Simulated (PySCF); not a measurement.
Species: `CC[C@](CO)(O[SiH3])[SiH2]C`. The columns A, B, C and D hold Mulliken, IAO, Hirshfeld and ESP-fitted charges (e) of one PBE0/pcSseg-1 density (PySCF), in a shuffled order. Coordinates in Å (GFN2-xTB); the density's dipole moment is (1.30, -0.06, 0.38) D.

```tsv
atom	x	y	z	A	B	C	D
C1	-0.960	-2.059	1.191	-0.292	-0.115	-0.523	-0.419
C2	-0.560	-1.431	-0.135	-0.166	-0.081	+0.288	-0.253
C3	-0.299	0.082	-0.082	-0.311	+0.004	+0.023	-0.037
C4	-1.602	0.851	0.145	+0.144	-0.011	+0.188	-0.058
O5	-2.622	0.510	-0.755	-0.443	-0.218	-0.602	-0.539
O6	0.222	0.408	-1.368	-0.642	-0.210	-0.515	-0.654
Si7	0.333	1.728	-2.279	+0.665	+0.368	+0.594	+0.850
Si8	1.027	0.601	1.216	+0.613	+0.331	+0.608	+0.725
C9	2.593	-0.420	0.913	-0.627	-0.208	-0.538	-0.708
H10	-1.875	-1.611	1.570	+0.120	+0.041	+0.141	+0.139
H11	-1.140	-3.123	1.049	+0.121	+0.046	+0.127	+0.149
H12	-0.177	-1.939	1.936	+0.125	+0.035	+0.118	+0.131
H13	0.349	-1.907	-0.510	+0.127	+0.034	-0.027	+0.138
H14	-1.351	-1.613	-0.868	+0.116	+0.031	-0.024	+0.142
H15	-1.380	1.927	0.086	+0.116	+0.030	-0.010	+0.113
H16	-1.992	0.637	1.141	+0.124	+0.048	+0.059	+0.149
H17	-2.261	0.571	-1.648	+0.234	+0.147	+0.402	+0.346
H18	1.032	1.151	-3.419	-0.105	-0.079	-0.116	-0.128
H19	-0.975	2.276	-2.670	-0.127	-0.083	-0.138	-0.164
H20	1.078	2.810	-1.629	-0.106	-0.082	-0.116	-0.152
H21	1.300	2.028	1.011	-0.063	-0.081	-0.157	-0.121
H22	0.489	0.428	2.571	-0.061	-0.080	-0.187	-0.127
H23	2.902	-0.347	-0.127	+0.150	+0.045	+0.145	+0.163
H24	3.412	-0.063	1.529	+0.144	+0.044	+0.126	+0.159
H25	2.446	-1.472	1.141	+0.143	+0.044	+0.133	+0.155
```

Task: Which column most likely holds the ESP-fitted charges?

Result: C. Σ q r misses the density's dipole by 0.02 D (C), 0.70 D (B), 2.00 D (D), 3.67 D (A). Charges fitted to the outside potential are the only set here that is tied to the molecule's multipoles.

Task: And the Hirshfeld charges?

Result: B. The mean sizes are 0.100 e (B), 0.235 e (A), 0.236 e (C), 0.269 e (D), and Hirshfeld charges are commonly the smallest of these schemes.

As computed, A = Mulliken, B = Hirshfeld, C = ESP-fitted, D = IAO. Hydrogens on carbon: Mulliken +0.12 to +0.15, Hirshfeld +0.03 to +0.05, ESP-fitted -0.03 to +0.14, IAO +0.11 to +0.16 e.

The IAO scheme projects the occupied orbitals on a minimal set of polarised atomic orbitals and counts the electrons in each atom's part of it. The Hirshfeld scheme divides the density at each point in proportion to the densities of the neutral, spherically averaged free atoms.

The structure is a single GFN2-xTB conformer in the gas phase; no vibrational or solvent corrections.

The run behind these numbers computed NMR shieldings as well. On an Arm Neoverse N1 with one thread, shared host, this took 1.9 min and 1.1 GiB of memory at its peak.
